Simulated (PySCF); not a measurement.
Members of one family of related compounds. Method used: TDDFT wB97X-D/def2-SVPD, vertical, gas phase, core orbitals frozen in the response (PySCF 2.14.0, density-fitted response routines). Geometries: PBE0-D3(BJ)/def2-SVP; one conformer of each isolated species. Triplets are in the Tamm–Dancoff approximation. Relativistic effects are left out although some hold elements past zinc.

Question: Rank by computed lowest singlet excitation energy, lowest first.
A. `O=C(C(F)(F)F)C(C=C)=C`
B. `C=CC(=C)C1CCC1`
C. `C=CC(=C)/C=N\C`
D. `C=CC(=C)[O][GeH3]`
E. `C=CC(=C)C(C)=S`

Answer: E (2.37 eV), A (3.85 eV), C (4.61 eV), D (5.60 eV), B (5.80 eV).

```csv
SMILES,S1 (eV),f (S1),LUMO (eV),T1 (eV),first f ≥ 0.01 (nm),S1 mainly
C=CC(=C)C(C)=S,2.37,0.000,-0.59,1.96,303,H→L (95%)
C=CC(=C)C(=O)C(F)(F)F,3.85,0.000,-0.86,2.91,271,H-1→L (89%)
C=CC(=C)/C=N\C,4.61,0.003,0.43,3.23,221,H-1→L (46%)
C=CC(=C)[O][GeH3],5.60,0.428,1.07,3.31,222,H→L (96%)
C=CC(=C)C1CCC1,5.80,0.537,0.94,3.32,214,H→L (97%)
```

H and L stand for HOMO and LUMO.

- `C=CC(=C)C(C)=S`: S1 has the pattern of n→π* at C=S.
- `C=CC(=C)C(=O)C(F)(F)F`: Löwdin shares by element: HOMO carbon 86% or more; LUMO carbon 61% or more, oxygen 22% (atoms not listed hold the other 17%).
- `C=CC(=C)/C=N\C`: Löwdin shares by element: HOMO carbon 75% or more (atoms not listed hold the other 25%); LUMO carbon 73% or more (atoms not listed hold the other 27%).
- `C=CC(=C)[O][GeH3]`: Löwdin shares by element: HOMO carbon 68% or more, oxygen 11% (atoms not listed hold the other 21%); LUMO carbon 80% (atoms not listed hold the other 20%).
- `C=CC(=C)C1CCC1`: Löwdin shares by element: HOMO carbon 84% or more (atoms not listed hold the other 16%); LUMO carbon 80% or more (atoms not listed hold the other 20%).

Time and hardware: 5 timed runs behind this (TDDFT wB97X-D/def2-SVPD; inputs of 14 to 20 atoms) took 55 s to 4.3 min of wall time each (median 3.1 min), on one thread (processor not recorded).
